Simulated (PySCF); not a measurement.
A series of related compounds: `[P@@](=O)([O-])(O)c1ccoc1`, [C$_{4}$H$_{4}$O$_{4}$P]-; `O=[P@]([O-])(O)c1ccco1`, [C$_{4}$H$_{4}$O$_{4}$P]-; SMILES O=[P@]([O-])(O)c1cccs1, [C$_{4}$H$_{4}$O$_{3}$PS]-; `[O-][P@@](c1ccc(C)cc1)(=O)O`, [C$_{7}$H$_{8}$O$_{3}$P]-; `O=[P@@]([O-])(O)c1ccsc1`, [C$_{4}$H$_{4}$O$_{3}$PS]-; SMILES O=[P@]([O-])(O)c1ccncc1, [C$_{5}$H$_{5}$NO$_{3}$P]-; `O=[P@@]([O-])(O)c1ccc(Cl)cc1`, [C$_{6}$H$_{5}$ClO$_{3}$P]-; SMILES [P@](=O)([O-])(O)c1cccnc1, [C$_{5}$H$_{5}$NO$_{3}$P]-; `Cc1cccc([P@@](=O)([O-])O)c1`, [C$_{7}$H$_{8}$O$_{3}$P]-; `O=[P@@]([O-])(O)c1ccccc1F`, [C$_{6}$H$_{5}$FO$_{3}$P]-; `O=[P@]([O-])(O)c1cccc(F)c1`, [C$_{6}$H$_{5}$FO$_{3}$P]-; `n1c([P@@](=O)([O-])O)cccc1`, [C$_{5}$H$_{5}$NO$_{3}$P]-.

[PySCF 2.14: PBE0/pcSseg-1 with gauge-including orbitals; GFN2-xTB structure; one averaged value for each set of equivalent atoms; single conformer; relativity neglected; no solvent model]

δ = σ(ref) − σ, references computed at the same level: H3PO4 for 31P (σref 318.38).

**Question.** How does the 31P shift change along the series?

**Answer.** 
```tsv
compound	change	δ (ppm)	HOMO–LUMO gap (eV)
O=[P@@]([O-])(O)c1ccoc1	base	-11.2	6.18
O=[P@]([O-])(O)c1ccco1	3-furyl replaced by 2-furyl	-13.0	6.16
O=[P@]([O-])(O)c1cccs1	3-furyl replaced by 2-thienyl	-12.0	5.55
Cc1ccc([P@@](=O)([O-])O)cc1	3-furyl replaced by p-tolyl	-3.2	5.59
O=[P@@]([O-])(O)c1ccsc1	3-furyl replaced by 3-thienyl	-10.1	5.55
O=[P@]([O-])(O)c1ccncc1	3-furyl replaced by 4-pyridyl	-2.0	5.42
O=[P@@]([O-])(O)c1ccc(Cl)cc1	3-furyl replaced by 4-ClC6H4	-1.3	5.39
O=[P@]([O-])(O)c1cccnc1	3-furyl replaced by 3-pyridyl	-6.1	5.37
Cc1cccc([P@@](=O)([O-])O)c1	3-furyl replaced by m-tolyl	-2.2	5.62
O=[P@@]([O-])(O)c1ccccc1F	3-furyl replaced by 2-FC6H4	-7.9	5.43
O=[P@]([O-])(O)c1cccc(F)c1	3-furyl replaced by 3-FC6H4	-1.1	5.14
O=[P@]([O-])(O)c1ccccn1	3-furyl replaced by 2-pyridyl	-3.0	4.90
```

Time and hardware: 12 timed runs behind this (PBE0/pcSseg-1 NMR shielding; inputs of 13 to 19 atoms) took 30 s to 3 min of wall time each (median 67 s), on one thread of various AMD EPYC, Arm Neoverse and Intel Xeon processors (where recorded). Some hosts were shared, so the times are rough.
